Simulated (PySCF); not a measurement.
Method: PBE-D3(BJ)/def2-TZVP // PBE0-D3(BJ)/def2-TZVP (PySCF 2.14.0). All species are isolated molecules in the gas phase. 

Reference species (SMILES): `C1CCC1C` (neutral, multiplicity 1).

```yaml
HOMO–LUMO gap: 7.52 eV
HOMO: -6.99 eV
```

Changed species: `C1[C@@H](C)[C@@H]1C`.

### Question
Predict the effect on the HOMO–LUMO gap and HOMO.

### Answer
the HOMO–LUMO gap falls by 0.43 eV, to 7.09 eV; the HOMO goes up by 0.65 eV, to -6.34 eV.
